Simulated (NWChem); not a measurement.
```csv
,SMILES,formula,geometry optimised at
A,CC(F)=C=CCl,C4H4ClF,B3LYP/6-31G* (spherical d)
B,[SiH3]C1CC1,C3H8Si,PBE0/def2-SVP
C,[F][Al]([F])[AsH2],AlAsH2F2,PBE0/def2-SVP
D,[Ti]([Cl])([OH])([OH])[Cl],TiH2O2Cl2,PBE-D3(BJ)/def2-SVP
```

Rank by dipole moment, lowest first, as NWChem gives it at PBE0/STO-3G. Flexible species stand in one conformer each, which need not be the lowest.

B (0.16 D), C (1.19 D), A (2.66 D), D (5.89 D)
